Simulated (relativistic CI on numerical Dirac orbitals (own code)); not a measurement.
**Fl LIX: q coefficients and field-shift factors**

Calculated at this level of theory: Dirac-Coulomb-Breit CI, orbitals from a KLI potential per configuration, derivatives by finite differences, unscaled Slater integrals, QED left out (own radial code, finite nucleus).

Configuration list (outside the closed core [Ar] 3d10): 4s²4p⁶4d¹⁰4f¹⁰, 4s²4p⁶4d⁹4f¹¹, 4s²4p⁵4d¹⁰4f¹¹, 4s4p⁶4d¹⁰4f¹¹, 4p⁶4d¹⁰4f¹², 4p⁶4d¹⁰4f¹⁰5s². Levels of other configurations are missing.

With x = (α/α₀)² − 1 an excitation energy changes as ω = ω₀ + qx; K = 2q/ω₀ is the relative enhancement. Terms are leading LS components, so labels can repeat. The field-shift factor is F = δν/δ⟨r²⟩ for the transition from the lowest level.

Lowest level 4s²4p⁶4d¹⁰4f¹⁰ ⁵I8.

```
              Level  ω₀ (cm⁻¹)  q (cm⁻¹)      K  F (GHz/fm²)
 4s²4p⁶4d¹⁰4f¹⁰ ³G5      72054      4457  0.124          6.9
 4s²4p⁶4d¹⁰4f¹⁰ ³D2      82585      4627  0.112         7.28
 4s²4p⁶4d¹⁰4f¹⁰ ³H6     126319     15560  0.246         15.6
 4s²4p⁶4d¹⁰4f¹⁰ ³F4     143457     15050   0.21         16.5
 4s²4p⁶4d¹⁰4f¹⁰ ³F4     150079     10990  0.146         15.8
 4s²4p⁶4d¹⁰4f¹⁰ ¹D2     212418     23590  0.222         25.3
 4s²4p⁶4d¹⁰4f¹⁰ ³P0     325980     39400  0.242           40
 4s²4p⁶4d¹⁰4f¹⁰ ⁵I7     335105    326700   1.95          150
 4s²4p⁶4d¹⁰4f¹⁰ ⁵I8     368779    315700   1.71          150
 4s²4p⁶4d¹⁰4f¹⁰ ⁵F5     403556    332500   1.65          157
 4s²4p⁶4d¹⁰4f¹⁰ ³G4     405725    329200   1.62          156
 4s²4p⁶4d¹⁰4f¹⁰ ⁵G6     411943    329200    1.6          157
 4s²4p⁶4d¹⁰4f¹⁰ ³L9     412191    312500   1.52          153
 4s²4p⁶4d¹⁰4f¹⁰ ⁵F3     419681    330500   1.57          157
 4s²4p⁶4d¹⁰4f¹⁰ ³D1     420181    329700   1.57          157
 4s²4p⁶4d¹⁰4f¹⁰ ⁵S2     422390    329700   1.56          157
 4s²4p⁶4d¹⁰4f¹⁰ ³I7     443019    322500   1.46          158
4s²4p⁶4d¹⁰4f¹⁰ ³M10     445662    311100    1.4          156
 4s²4p⁶4d¹⁰4f¹⁰ ⁵G5     446648    338200   1.51          163
 4s²4p⁶4d¹⁰4f¹⁰ ⁵D4     461027    329300   1.43          161
 4s²4p⁶4d¹⁰4f¹⁰ ³F3     462683    333300   1.44          162
 4s²4p⁶4d¹⁰4f¹⁰ ¹I6     476747    324600   1.36          162
 4s²4p⁶4d¹⁰4f¹⁰ ³G5     484146    325500   1.34          162
```

At this charge energies of transitions that change n are usually good to better than 1 %, and those within a shell (Δn = 0) to a few per cent.
